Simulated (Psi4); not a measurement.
I₃Sn, quartet, geometry from GFN2-xTB of the parent state (such geometries of metal compounds can be far from the true shape) (a state made from the parent by changing its charge; the spin is typed, not shown lowest) (core potentials on I, Sn).

Here is a job for Psi4.
```
memory 2 GB

molecule mol {
0 4
Sn   -0.011992   -0.009554    0.940128
I    -1.993565   -1.586267   -0.337265
I    -0.374094    2.527614   -0.274801
I     2.378972   -0.932333   -0.274846
}

set {
  basis def2-tzvp
  reference uks
}

energy('m06-2x')
print_variables()
```

### Question
What is the computed <S^2> (M06-2X/def2-TZVP in Psi4 1.11)?

### Answer
3.770

### Question
What nuclear repulsion energy does M06-2X/def2-TZVP give?

### Answer
532.2492 Eh

### Question
What total energy does M06-2X/def2-TZVP give?

### Answer
-1107.106593 Ha

### Question
Estimate the dipole moment that M06-2X/def2-TZVP returns for this input.

### Answer
0.81 D

These values belong to the state on which the SCF converged, which isn't shown to be the lowest.
